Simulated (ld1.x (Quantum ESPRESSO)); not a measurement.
# Cutoff test, zinc (Zn), TM

* Element: zinc (Zn)
* Generator: ld1.x (Quantum ESPRESSO) 7.5
* Type: norm-conserving Troullier–Martins (Kleinman–Bylander form)
* Functional: PBE
* Relativity: scalar-relativistic
* Frozen core: [Ne]
* Valence charge: 20
* Reference configuration: 3s2 3p6 3d10 4s2 4p0
* Partial waves: 3p (bound): rc 1.00 bohr; 3d (bound): rc 0.90 bohr; 3s (bound): rc 0.70 bohr
* Local potential: the s channel
* Core correction: a·sin(br)/r model core inside 0.50 bohr

Occupied shells without a wave of their own: 4s. They enter only through the test configuration that unscreens the potential, and ld1.x also counts them in the model core charge.

The pseudo-atom Hamiltonian at the reference potential is diagonalised in spherical Bessel functions j_l(qr) that vanish at 20 bohr, with q² up to the cutoff. All-electron valence levels (Ry): 3p -6.1300, 4p -0.0820, 3d -0.7453, 3s -9.4984, 4s -0.4394.

Question: How do the lowest levels (Ry) of each channel move with the cutoff, and are there ghosts?

Answer:

```json
{"cutoff (Ry)": "8", "p #1": "-1.2942", "p #2": "0.0046", "p #3": "0.0873", "d #1": "0.0655", "d #2": "0.1514", "s #1": "-6.9936", "s #2": "-0.2626", "s #3": "0.0200", "f #1": "0.1145", "f #2": "0.2428", "Σ f·Δε (mRy)": "42492.0"}
{"cutoff (Ry)": "18", "p #1": "-3.3021", "p #2": "-0.0273", "p #3": "0.0665", "d #1": "0.0653", "d #2": "0.1500", "s #1": "-8.2328", "s #2": "-0.3673", "s #3": "0.0103", "f #1": "0.1145", "f #2": "0.2428", "Σ f·Δε (mRy)": "27755.3"}
{"cutoff (Ry)": "35", "p #1": "-5.2967", "p #2": "-0.0621", "p #3": "0.0552", "d #1": "0.0651", "d #2": "0.1483", "s #1": "-8.3408", "s #2": "-0.3753", "s #3": "0.0097", "f #1": "0.1145", "f #2": "0.2428", "Σ f·Δε (mRy)": "15553.1"}
{"cutoff (Ry)": "55", "p #1": "-5.9577", "p #2": "-0.0772", "p #3": "0.0518", "d #1": "0.0646", "d #2": "0.1445", "s #1": "-8.8586", "s #2": "-0.4011", "s #3": "0.0076", "f #1": "0.1145", "f #2": "0.2428", "Σ f·Δε (mRy)": "10494.7"}
{"cutoff (Ry)": "90", "p #1": "-6.1256", "p #2": "-0.0824", "p #3": "0.0508", "d #1": "0.0514", "d #2": "0.0887", "s #1": "-9.3734", "s #2": "-0.4348", "s #3": "0.0051", "f #1": "0.1145", "f #2": "0.2428", "Σ f·Δε (mRy)": "8259.4"}
{"cutoff (Ry)": "140", "p #1": "-6.1293", "p #2": "-0.0826", "p #3": "0.0508", "d #1": "-0.4605", "d #2": "0.0668", "s #1": "-9.4535", "s #2": "-0.4421", "s #3": "0.0045", "f #1": "0.1145", "f #2": "0.2428", "Σ f·Δε (mRy)": "2943.1"}
{"cutoff (Ry)": "230", "p #1": "-6.1300", "p #2": "-0.0826", "p #3": "0.0508", "d #1": "-0.7402", "d #2": "0.0664", "s #1": "-9.4844", "s #2": "-0.4434", "s #3": "0.0044", "f #1": "0.1145", "f #2": "0.2428", "Σ f·Δε (mRy)": "77.3"}
{"cutoff (Ry)": "400", "p #1": "-6.1300", "p #2": "-0.0826", "p #3": "0.0508", "d #1": "-0.7451", "d #2": "0.0664", "s #1": "-9.4974", "s #2": "-0.4443", "s #3": "0.0044", "f #1": "0.1145", "f #2": "0.2428", "Σ f·Δε (mRy)": "0.0"}
```

Result: no extra level below or beside the all-electron valence levels (p, d, s, f tested); 10 mRy is reached at 300 Ry and 1 mRy at over 300 Ry.

ld1.x takes every shell without a wave as core, so the model core holds the 4s electrons as well and exchange and correlation see them twice. This cancels in the reference configuration, but the file is broken for other ones, and its errors say nothing about a proper core correction. Its largest configuration-test error is -1223 meV.

The run behind this took 4 s on one thread (processor not recorded).
